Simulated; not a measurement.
**Nudged elastic band run: C$_{2}$H$_{7}$AlOSi**

input.yaml

```yaml
crystal:
  periodic: [false, false, false]
  atoms:
    - { symbol: Si, position_ang: [-2.31238, 0.896898, -0.300132] }
    - { symbol: Al, position_ang: [-0.215611, -0.307927, -0.725235] }
    - { symbol: C, position_ang: [0.854351, -0.898982, 0.816183] }
    - { symbol: C, position_ang: [2.224007, -0.620813, 0.355354] }
    - { symbol: O, position_ang: [1.321129, 0.503311, 0.270985] }
    - { symbol: H, position_ang: [-2.465694, 2.100458, -1.179028] }
    - { symbol: H, position_ang: [-3.502331, 0.020706, -0.557241] }
    - { symbol: H, position_ang: [-2.414468, 1.36924, 1.117621] }
    - { symbol: H, position_ang: [0.295062, -0.814092, -2.139588] }
    - { symbol: H, position_ang: [0.69712, -0.849638, 1.900581] }
    - { symbol: H, position_ang: [3.023039, -0.452746, 1.088488] }
    - { symbol: H, position_ang: [2.572877, -1.001617, -0.613989] }
basis:
  gaussian: { orbitals: def2-SVP }
hamiltonian:
  xc: b3lyp
neb:
  order_check: false
  images: 5
  f_tol: 0.05
  max_iterations: 54
  final_atoms:
    - { symbol: Si, position_ang: [-1.78732419, 0.84742419, -0.49022817] }
    - { symbol: Al, position_ang: [0.05961526, -0.67672844, -1.05131428] }
    - { symbol: C, position_ang: [0.96574152, -1.21273243, 0.66592018] }
    - { symbol: C, position_ang: [1.68192092, -0.09190817, -0.01039542] }
    - { symbol: O, position_ang: [1.01240607, 0.16374833, 1.35076837] }
    - { symbol: H, position_ang: [-1.96012872, 2.04682617, -1.36686179] }
    - { symbol: H, position_ang: [-3.1334894, 0.23038835, -0.28027373] }
    - { symbol: H, position_ang: [-1.43060679, 1.43049851, 0.86913942] }
    - { symbol: H, position_ang: [0.29050943, -1.59226257, -2.32090826] }
    - { symbol: H, position_ang: [1.46864419, -1.92601743, 1.32710785] }
    - { symbol: H, position_ang: [2.75505636, 0.08755485, 0.11237977] }
    - { symbol: H, position_ang: [0.15475634, 0.63800662, 1.22866508] }
  initial_path:
    images:
      - { positions_ang: [[-2.31238, 0.896898, -0.300132], [-0.215611, -0.307927, -0.725235], [0.854351, -0.898982, 0.816183], [2.224007, -0.620813, 0.355354], [1.321129, 0.503311, 0.270985], [-2.465694, 2.100458, -1.179028], [-3.502331, 0.020706, -0.557241], [-2.414468, 1.36924, 1.117621], [0.295062, -0.814092, -2.139588], [0.69712, -0.849638, 1.900581], [3.023039, -0.452746, 1.088488], [2.572877, -1.001617, -0.613989]] }
      - { positions_ang: [[-2.28435859, 0.88388612, -0.33106088], [-0.30279668, -0.39888097, -0.73331603], [0.86508211, -0.86121156, 0.76218532], [2.28400879, -0.60514491, 0.3249493], [1.40786996, 0.47827996, 0.4705935], [-2.39740993, 2.05291166, -1.26870002], [-3.50651703, 0.06735085, -0.52694587], [-2.31035789, 1.42883697, 1.04826001], [0.08005192, -1.00243149, -2.11729006], [0.71841964, -1.00463253, 1.8180244], [3.04475738, -0.63139369, 1.05259439], [2.47835131, -0.46277241, -0.46529506]] }
      - { positions_ang: [[-2.25633718, 0.87087423, -0.36198975], [-0.38998235, -0.48983493, -0.74139706], [0.87581322, -0.82344113, 0.70818764], [2.34401058, -0.58947683, 0.2945446], [1.49461093, 0.45324893, 0.67020199], [-2.32912585, 2.00536532, -1.35837203], [-3.51070307, 0.11399569, -0.49665074], [-2.20624779, 1.48843394, 0.97889902], [-0.13495815, -1.19077097, -2.09499212], [0.73971927, -1.15962706, 1.7354678], [3.06647576, -0.81004138, 1.01670078], [2.38382563, 0.07607219, -0.31660112]] }
      - { positions_ang: [[-2.22831577, 0.85786235, -0.39291863], [-0.47716803, -0.5807889, -0.74947809], [0.88654433, -0.78567069, 0.65418996], [2.40401238, -0.57380874, 0.26413991], [1.58135189, 0.42821789, 0.86981049], [-2.26084178, 1.95781897, -1.44804405], [-3.5148891, 0.16064054, -0.46635561], [-2.10213768, 1.54803091, 0.90953803], [-0.34996823, -1.37911046, -2.07269418], [0.76101891, -1.31462159, 1.6529112], [3.08819414, -0.98868907, 0.98080717], [2.28929994, 0.61491678, -0.16790718]] }
      - { positions_ang: [[-2.08131858, 0.85438297, -0.42535514], [-0.29824026, -0.61276875, -0.85009016], [0.91294339, -0.9280246, 0.65810003], [2.16331522, -0.41317521, 0.17262813], [1.39170329, 0.34006137, 1.03012978], [-2.16060409, 1.98748804, -1.4209833], [-3.38775587, 0.18388981, -0.40432832], [-1.87829405, 1.50885345, 0.89607183], [-0.13647568, -1.45016116, -2.15543221], [0.99689401, -1.5184202, 1.54431008], [2.97714821, -0.6299411, 0.69133137], [1.57778541, 0.6226134, 0.29761691]] }
      - { positions_ang: [[-1.93432138, 0.85090358, -0.45779166], [-0.1193125, -0.64474859, -0.95070222], [0.93934246, -1.07037852, 0.66201011], [1.92261807, -0.25254169, 0.08111635], [1.20205468, 0.25190485, 1.19044907], [-2.0603664, 2.01715711, -1.39392254], [-3.26062263, 0.20713908, -0.34230103], [-1.65445042, 1.46967598, 0.88260562], [0.07701687, -1.52121186, -2.23817024], [1.2327691, -1.72221881, 1.43570897], [2.86610229, -0.27119312, 0.40185557], [0.86627087, 0.63031001, 0.76314099]] }
      - { positions_ang: [[-1.78732419, 0.84742419, -0.49022817], [0.05961526, -0.67672844, -1.05131428], [0.96574152, -1.21273243, 0.66592018], [1.68192092, -0.09190817, -0.01039542], [1.01240607, 0.16374833, 1.35076837], [-1.96012872, 2.04682617, -1.36686179], [-3.1334894, 0.23038835, -0.28027373], [-1.43060679, 1.43049851, 0.86913942], [0.29050943, -1.59226257, -2.32090826], [1.46864419, -1.92601743, 1.32710785], [2.75505636, 0.08755485, 0.11237977], [0.15475634, 0.63800662, 1.22866508]] }
```

Run as:

```bash
$ dft run input.yaml --threads 2 --pin off --max-ram 3072MiB --backend cpu --events-out ev --progress --plain --runs-dir out
```

Output, in part (warnings, iteration lines, the closing report on the highest movable image, with atoms numbered from 0):

```
NEB end point (image 0): max|allowed force component| = 1.074e-2 eV/Å (the criterion of neb.relax_end_points is 1.000e-2)
NEB end point (image 6): max|allowed force component| = 6.296e-3 eV/Å (the criterion of neb.relax_end_points is 1.000e-2)
NEB iter   1: max|band force component| = 3.373e1 eV/Å  barrier→ = 9.3247 eV  barrier← = 7.1575 eV  Δτ_max = 0.2000 Å  (178 SCF iters)
NEB iter   2: max|band force component| = 5.522e0 eV/Å  barrier→ = 4.1704 eV  barrier← = 2.0032 eV  Δτ_max = 0.1970 Å  (147 SCF iters)
NEB iter   3: max|band force component| = 3.056e0 eV/Å  barrier→ = 3.6453 eV  barrier← = 1.4780 eV  Δτ_max = 0.2000 Å  (144 SCF iters)
NEB iter   4: max|band force component| = 4.165e0 eV/Å  barrier→ = 3.4368 eV  barrier← = 1.2695 eV  Δτ_max = 0.1016 Å  (144 SCF iters)
NEB iter   5: max|band force component| = 1.437e0 eV/Å  barrier→ = 3.3656 eV  barrier← = 1.1984 eV  Δτ_max = 0.1994 Å  (135 SCF iters)
NEB iter   6: max|band force component| = 8.953e-1 eV/Å  barrier→ = 3.3407 eV  barrier← = 1.1734 eV  Δτ_max = 0.1933 Å  (138 SCF iters)
NEB iter   7: max|band force component| = 1.082e0 eV/Å  barrier→ = 3.3340 eV  barrier← = 1.1667 eV  Δτ_max = 0.0976 Å  (137 SCF iters)
NEB iter   8: max|band force component| = 9.004e-1 eV/Å  barrier→ = 3.2692 eV  barrier← = 1.1019 eV  Δτ_max = 0.0967 Å  (137 SCF iters)
NEB iter   9: max|band force component| = 1.339e0 eV/Å  barrier→ = 3.1634 eV  barrier← = 0.9961 eV  Δτ_max = 0.0484 Å  (133 SCF iters)
NEB iter  10: max|band force component| = 5.504e-1 eV/Å  barrier→ = 3.1107 eV  barrier← = 0.9434 eV  Δτ_max = 0.0974 Å  (128 SCF iters)
NEB iter  11: max|band force component| = 7.365e-1 eV/Å  barrier→ = 3.0398 eV  barrier← = 0.8725 eV  Δτ_max = 0.0997 Å  (136 SCF iters)
NEB iter  12: max|band force component| = 5.418e-1 eV/Å  barrier→ = 2.9749 eV  barrier← = 0.8077 eV  CI = image 4  Δτ_max = 0.1944 Å  (134 SCF iters)
NEB iter  13: max|band force component| = 7.972e-1 eV/Å  barrier→ = 2.8956 eV  barrier← = 0.7283 eV  CI = image 4  Δτ_max = 0.0966 Å  (141 SCF iters)
NEB iter  14: max|band force component| = 6.336e-1 eV/Å  barrier→ = 2.8749 eV  barrier← = 0.7077 eV  CI = image 4  Δτ_max = 0.1931 Å  (132 SCF iters)
NEB iter  15: max|band force component| = 9.015e-1 eV/Å  barrier→ = 2.8853 eV  barrier← = 0.7181 eV  CI = image 4  Δτ_max = 0.1780 Å  (136 SCF iters)
NEB iter  16: max|band force component| = 1.537e0 eV/Å  barrier→ = 3.0335 eV  barrier← = 0.8662 eV  CI = image 4  Δτ_max = 0.1878 Å  (133 SCF iters)
NEB iter  17: max|band force component| = 9.936e-1 eV/Å  barrier→ = 3.2003 eV  barrier← = 1.0330 eV  CI = image 4  Δτ_max = 0.1956 Å  (137 SCF iters)
NEB iter  18: max|band force component| = 5.509e-1 eV/Å  barrier→ = 3.3086 eV  barrier← = 1.1414 eV  CI = image 4  Δτ_max = 0.1427 Å  (132 SCF iters)
NEB iter  19: max|band force component| = 5.789e-1 eV/Å  barrier→ = 3.3064 eV  barrier← = 1.1391 eV  CI = image 4  Δτ_max = 0.0646 Å  (136 SCF iters)
NEB iter  20: max|band force component| = 4.050e-1 eV/Å  barrier→ = 3.2878 eV  barrier← = 1.1206 eV  CI = image 4  Δτ_max = 0.0703 Å  (128 SCF iters)
NEB iter  21: max|band force component| = 1.416e-1 eV/Å  barrier→ = 3.2769 eV  barrier← = 1.1097 eV  CI = image 4  Δτ_max = 0.0718 Å  (128 SCF iters)
NEB iter  22: max|band force component| = 7.050e-2 eV/Å  barrier→ = 3.2747 eV  barrier← = 1.1074 eV  CI = image 4  Δτ_max = 0.0291 Å  (126 SCF iters)
NEB iter  23: max|band force component| = 3.824e-2 eV/Å  barrier→ = 3.2739 eV  barrier← = 1.1066 eV  CI = image 4  Δτ_max = 0.0000 Å  (255 SCF iters)
Total energy: -18698.10164045 eV, -687.1425612581 hartree
Atom 0 at    -1.972454     0.966337    -0.469009 Å, force    -0.004250    -0.011817    -0.000965 eV/Å
Atom 1 at    -0.303018    -0.842582    -0.542501 Å, force     0.011836     0.012426     0.000282 eV/Å
Atom 2 at     0.981995    -1.056526     0.930503 Å, force    -0.038484    -0.023590    -0.000290 eV/Å
Atom 3 at     1.745282    -0.251105    -0.081418 Å, force    -0.022374     0.012282    -0.012835 eV/Å
Atom 4 at     1.358250     0.275721     1.429788 Å, force     0.005265     0.011696    -0.006350 eV/Å
Atom 5 at    -1.593238     2.117284    -1.350327 Å, force    -0.002675     0.001898    -0.008796 eV/Å
Atom 6 at    -3.313035     0.487499    -0.935147 Å, force     0.001836     0.000094     0.007192 eV/Å
Atom 7 at    -2.155884     1.519697     0.910506 Å, force     0.002119     0.004537    -0.001540 eV/Å
Atom 8 at    -0.221431    -1.993639    -1.631740 Å, force     0.003819    -0.000031    -0.000295 eV/Å
Atom 9 at     1.542254    -1.807792     1.494379 Å, force     0.017683     0.009355    -0.002586 eV/Å
Atom 10 at     2.835698    -0.316445    -0.163075 Å, force     0.001318    -0.001759     0.007631 eV/Å
Atom 11 at     1.172682     0.846348     0.442041 Å, force     0.023907    -0.015093     0.018551 eV/Å
Dipole moment:     0.431235    -0.109029     0.107255 e Å
```

It converged. The profile has 2 maxima (images 1, 4) with wells between them (image 3): this band takes more than one step, which may be the mechanism or a detour left from its start path. Neighbouring images differ by up to 3.0 eV, so the band resolves the path poorly. A vibrational analysis at the climbing image gives 2 clearly imaginary modes (1454i, 60i cm⁻¹): a point of higher order. A lower path may pass nearby, or the ends, which weren't checked, may share the extra mode. The orbitals stay closed-shell, which can raise the energy where a bond breaks towards radicals; this wasn't checked here.

Final band (atoms are numbered from 1 in the order of the input):

```
image  path coordinate (Å)  energy (eV)  Al2–O5 (Å)  C4–H12 (Å)  Al2–C4 (Å)
    0                 0.00         0.00        2.00        1.10        2.69
    1                 2.04         0.35        2.82        1.10        3.02
    2                 4.08         0.30        2.95        1.10        3.05
    3                 6.12         0.27        2.89        1.10        3.02
    4                 8.15         3.27        2.81        1.34        2.18
    5                 9.24         2.23        2.73        2.09        2.02
    6                10.33         2.17        2.72        2.10        2.01
```

Run time: 13 min on 2 threads of Intel(R) Xeon(R) Processor @ 2.50GHz (Skylake/Cascade Lake) (shared host), peak memory 0.27 GiB.
